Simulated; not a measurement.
A set of 12 reactions (group exchange), with CCSD(T)/CBS values in kJ/mol:

| reaction | ΔE |
| --- | --- |
| `BC(F)[SiH2][SiH3]` + `C=COC` → `C=CO[SiH2][SiH3]` + `BC(C)F` | -124.7 |
| `O[SiH](O)F` + `C[SiH3]` → `O[SiH](F)C[SiH3]` + H₂O | 106.4 |
| `[OH][K]` + CH₄ → `[CH3][K]` + H₂O | 168.5 |
| `C[SiH2]Br` + `O[SiH2]O` → `C[SiH2][SiH](O)O` + HBr | 117.9 |
| `C[O][AlH][SiH2][SiH3]` + `BOC` → `COB[SiH2][SiH3]` + `C[O][AlH2]` | 32.1 |
| `CB/C=C/Cl` + `C=S` → `CBC=S` + `C=CCl` | 8.5 |
| `CCNBN` + `[NH2][InH2]` → `C[CH2][InH][NH2]` + `NBN` | -43.8 |
| `[CH3][GeH2][SiH2]Cl` + `NCS` → `NC(S)[SiH2]Cl` + `[CH3][GeH3]` | 16.4 |
| `F[CH](F)[GeH3]` + `CC(F)[SiH3]` → `C[CH]([SiH3])[GeH3]` + `FC(F)F` | -101.8 |
| `CSS` + `C=CC(F)Cl` → `C=CC(C)(F)Cl` + `SS` | -20.4 |
| `CCCCc1ccccc1` + `CO[SiH]` → `CC[Si]OC` + `CCc1ccccc1` | -29.2 |
| `FC[SiH](F)S` + `F[SiH3]` → `F[SiH2][SiH](F)S` + `CF` | -2.0 |

Computed with an electronic-structure code on PBE0-D4/def2-TZVP structures; ΔE is electronic, products minus reactants. CCSD(T)/CBS adds triple-zeta CCSD(T) − MP2 to the extrapolated MP2 energy (def2 sets, frozen cores). This one scheme is used for every species. Functionals use def2-TZVPP. B3LYP here is the variant with VWN-RPA as its local correlation; programs differ in this. def2 core potentials past Kr. For Br, Ge, In, K outer-core shells are correlated without core-valence functions, which leaves a few kJ/mol of doubt a bond. Scalar relativity is left out up to krypton. Each species was taken in one conformer, which may not be the lowest.

Q: Give the mean, mean absolute and largest difference (level minus CCSD(T)/CBS, kJ/mol) for: PBE0-D4, B3LYP-D4, ωB97M-V, PBE, r2SCAN, PBE0, B3LYP, HF/def2-TZVPP, CCSD/def2-TZVPP, CCSD(T)/def2-TZVPP, HF/def2-QZVPP, MP2/def2-QZVPP, MP2/CBS(def2), CCSD/CBS(def2). (Estimate.)

A: The calculation gave: 
```json
{"level": "PBE0-D4", "mean": "-0.4", "mean absolute": "7.0", "largest": "16.0"}
{"level": "B3LYP-D4", "mean": "1.5", "mean absolute": "5.2", "largest": "14.8"}
{"level": "ωB97M-V", "mean": "1.4", "mean absolute": "4.1", "largest": "9.9"}
{"level": "PBE", "mean": "0.9", "mean absolute": "10.6", "largest": "25.5"}
{"level": "r2SCAN", "mean": "1.7", "mean absolute": "5.2", "largest": "13.0"}
{"level": "PBE0", "mean": "1.1", "mean absolute": "6.8", "largest": "14.3"}
{"level": "B3LYP", "mean": "4.1", "mean absolute": "6.4", "largest": "23.4"}
{"level": "HF/def2-TZVPP", "mean": "6.0", "mean absolute": "11.8", "largest": "-30.9"}
{"level": "CCSD/def2-TZVPP", "mean": "0.3", "mean absolute": "4.0", "largest": "-9.8"}
{"level": "CCSD(T)/def2-TZVPP", "mean": "-0.7", "mean absolute": "3.4", "largest": "-12.7"}
{"level": "HF/def2-QZVPP", "mean": "6.2", "mean absolute": "12.3", "largest": "-32.2"}
{"level": "MP2/def2-QZVPP", "mean": "-0.8", "mean absolute": "4.2", "largest": "-12.5"}
{"level": "MP2/CBS(def2)", "mean": "-0.6", "mean absolute": "4.7", "largest": "11.8"}
{"level": "CCSD/CBS(def2)", "mean": "1.0", "mean absolute": "2.2", "largest": "-6.5"}
```

The largest T1 diagnostic in the set is 0.019, for `CBC=S` (customary mark 0.02).

CCSD(T)/CBS is a level of theory with its own doubt, and the functionals carry their triple-zeta basis error, so these figures describe this set and don't rank the functionals.

Wall times of runs on species here (2 to 24 atoms): PBE0-D4/def2-TZVPP single point (47 runs), 0.2 to 5.5 s each on 2 to 6 threads, plus one NVIDIA H100 GPU for 4 of the runs; B97M-V/def2-TZVPP single point (36 runs), 0.55 to 15 s each on 2 to 4 threads, plus one NVIDIA H100 GPU for one of the runs; wB97M-V/def2-TZVPP single point (47 runs), 0.55 to 21 s each on 2 to 6 threads, plus one NVIDIA H100 GPU for 4 of the runs; PBE0-D4/def2-TZVP relaxation (47 runs), 0.8 s to 3.4 min each on 2 to 6 threads, plus one NVIDIA H100 GPU for 4 of the runs; MP2/def2-QZVPP single point (34 runs), 2.5 to 50 s each on 2 to 6 threads, plus one NVIDIA H100 GPU for 4 of the runs; PBE0-D4/def2-TZVP vibrational analysis (35 runs), 0.8 s to 3.8 min each on 2 to 4 threads. They ran on various AMD EPYC, Arm Neoverse and Intel Xeon processors (where recorded). Some hosts and some GPUs were shared with other jobs. The program was a development build.
